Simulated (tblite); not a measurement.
Compound: C4H15BN2Si2.
Structure used (GFN2-xTB), in Å, numbered top down from 1:
```xyz
24
C4H15BN2Si2 angstrom
C     -2.6410   -2.8849   -0.6095
C     -2.0171   -1.8461   -1.1395
Si    -0.9449   -0.6003   -0.2040
B      0.9294   -0.7098   -0.7932
N      1.9612   -0.0535   -0.1538
C      1.8283    0.7651    1.0302
C      3.3372   -0.0806   -0.6038
Si    -1.9529    1.4676   -0.5549
N     -1.2838    2.5210    0.6523
H     -3.2338   -3.5800   -1.1873
H     -2.5852   -3.0870    0.4481
H     -2.1073   -1.6958   -2.2106
H     -1.1680   -0.9718    1.2267
H      1.2299   -1.3205   -1.7565
H      2.1176    1.7980    0.8134
H      2.4791    0.3900    1.8269
H      0.8024    0.7640    1.3822
H      3.6839    0.9314   -0.8367
H      3.9888   -0.4902    0.1750
H      3.4298   -0.6955   -1.4945
H     -1.5673    2.1564   -1.7964
H     -3.4312    1.4821   -0.5623
H     -1.3900    2.2528    1.6179
H     -1.4767    3.5072    0.5714
```

Level: GFN2-xTB in tblite, geometry and Hessian alike; calculated harmonic values, unscaled, isolated species. The method is semi-empirical: single wavenumbers can be off by several per cent or more. Modes of hydrogen on boron and silicon can be 10 to 20 % off. One conformer, not necessarily the lowest. The optimisation stopped once no atom felt more than 0.01 eV/Å.

Lowest wavenumbers of the output (negative numbers stand for imaginary wavenumbers):
```
mode    cm-1
  1     -28.2
  2      35.8
  3      45.5
  4      53.3
  5      88.4
  6     108.4
  7     120.3
  8     153.1
  9     163.3
 10     216.8
 11     219.3
 12     239.5
 13     288.4
 14     360.4
 15     374.6
```

Problem. Is this structure a minimum?

Solution. Not by this Hessian. 1 mode is imaginary beyond 20i (28i cm⁻¹), so at this level the point lies at or near a first-order saddle. The curvature is small, so loose convergence or finite differences may be the whole cause.

Problem. Which atoms move in the imaginary mode?

Solution. 28i: N9 (silicon-bound nitrogen) 30 %, C6 (N-methyl carbon) 20 %. These are shares of the mass-weighted motion.

Problem. What is the remedy?

Solution. Step along that mode in both directions, optimise again with tighter thresholds and repeat the frequencies. The zero-point energy of this point (116.7 kcal/mol) counts the 65 real modes alone, and thermal corrections from it aren't those of a minimum.

Time: 2.5 s of wall time. Hardware: one thread, Arm Neoverse N1 (aarch64), shared host. This covers the Hessian and the dipole derivatives.
